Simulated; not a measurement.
Species: Ds. Configuration: [Rn] 5f14 6d8.5 7s1.5 (fractional occupations, a model configuration).

Method: Dirac Kohn-Sham, AM05, spin-unpolarised, spherical densities, finite nucleus; open shells fill j = l - 1/2 first; Fermi nuclear charge, rms radius 6.05 fm (estimated from 0.836 A^(1/3) + 0.57 fm); computed with a radial shooting solver on a logarithmic mesh with Libxc functionals.

Energy parts (hartree):
total: -45041.7917
kinetic: 62973.2536
electron-nucleus: -123545.4798
Hartree: 16187.6356
exchange-correlation: -657.2012

Orbitals (lengths in bohr, moments of r in powers of bohr):
| orbital | occ. | eigenvalue (hartree) | <r> |
|---|---|---|---|
| 1s1/2 | 2 | -6690.991 | 0.01018 |
| 2s1/2 | 2 | -1347.127 | 0.04174 |
| 2p1/2 | 2 | -1312.145 | 0.03254 |
| 2p3/2 | 4 | -953.0110 | 0.04557 |
| 3s1/2 | 2 | -358.7588 | 0.1103 |
| 3p1/2 | 2 | -341.5550 | 0.1021 |
| 3p3/2 | 4 | -255.1181 | 0.1253 |
| 3d3/2 | 4 | -227.8918 | 0.1069 |
| 3d5/2 | 6 | -212.7617 | 0.1133 |
| 4s1/2 | 2 | -101.0914 | 0.2369 |
| 4p1/2 | 2 | -92.70035 | 0.2324 |
| 4p3/2 | 4 | -68.25907 | 0.2752 |
| 4d3/2 | 4 | -55.10643 | 0.2667 |
| 4d5/2 | 6 | -51.07892 | 0.2782 |
| 4f5/2 | 6 | -33.78143 | 0.2577 |
| 4f7/2 | 8 | -32.60555 | 0.2631 |
| 5s1/2 | 2 | -25.52297 | 0.4705 |
| 5p1/2 | 2 | -21.80668 | 0.4788 |
| 5p3/2 | 4 | -14.89646 | 0.5641 |
| 5d3/2 | 4 | -9.46510 | 0.5996 |
| 5d5/2 | 6 | -8.47672 | 0.6259 |
| 6s1/2 | 2 | -4.32450 | 0.9780 |
| 6p1/2 | 2 | -3.03118 | 1.051 |
| 5f5/2 | 6 | -2.14333 | 0.7450 |
| 5f7/2 | 8 | -1.94610 | 0.7637 |
| 6p3/2 | 4 | -1.68260 | 1.297 |
| 7s1/2 | 1.5 | -0.30094 | 2.631 |
| 6d3/2 | 4 | -0.28080 | 1.823 |
| 6d5/2 | 4.5 | -0.19015 | 2.007 |

The highest occupied level is 6d5/2 at -5.174 eV. Summed over all electrons, <r^2> = 80.18 bohr^2, which gives a Langevin (diamagnetic) susceptibility term of -63.5 x 10^-6 cm^3/mol. The electron density at the nucleus is 2.908e+07 e/bohr^3. The density falls to 0.001 e/bohr^3 at r = 4.45 bohr.

Time and hardware: the calculation behind this took 0.23 s (wall time) on one thread (processor not recorded).
